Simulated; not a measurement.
Species: Th. Configuration: [Rn] 6d2 7s2. All-electron calculation, Dirac Kohn-Sham, PBE, spin-unpolarised, spherical densities, point nucleus; open shells are shared between the two j in proportion to 2j + 1. Program: a radial shooting solver on a logarithmic mesh with Libxc functionals.

Unscreened Slater integrals over Kohn-Sham orbitals (hartree). Large and small components are both included.

| integral | value |
|---|---|
| F0(6d5/2,6d5/2) | 0.28124 |
| F2(6d5/2,6d5/2) | 0.14448 |
| F4(6d5/2,6d5/2) | 0.094685 |
| F0(6d5/2,6d3/2) | 0.28886 |
| F2(6d5/2,6d3/2) | 0.14845 |
| G2(6d5/2,6d3/2) | 0.14813 |
| G4(6d5/2,6d3/2) | 0.097231 |
| F0(6d5/2,7s1/2) | 0.24295 |
| G2(6d5/2,7s1/2) | 0.096856 |
| F0(6d5/2,6p3/2) | 0.33828 |
| F2(6d5/2,6p3/2) | 0.15234 |
| G1(6d5/2,6p3/2) | 0.16113 |
| G3(6d5/2,6p3/2) | 0.10043 |
| F0(6d3/2,6d3/2) | 0.29717 |
| F2(6d3/2,6d3/2) | 0.15336 |
| F0(6d3/2,7s1/2) | 0.24725 |
| G2(6d3/2,7s1/2) | 0.091425 |
| F0(6d3/2,6p3/2) | 0.35229 |
| F2(6d3/2,6p3/2) | 0.16451 |
| G1(6d3/2,6p3/2) | 0.18223 |
| G3(6d3/2,6p3/2) | 0.11333 |
| F0(7s1/2,7s1/2) | 0.22165 |
| F0(7s1/2,6p3/2) | 0.27144 |
| G1(7s1/2,6p3/2) | 0.029796 |
| F0(6p3/2,6p3/2) | 0.46253 |
| F2(6p3/2,6p3/2) | 0.25263 |

Timing: the calculation behind this took 0.21 s (wall time) on one thread (processor not recorded).
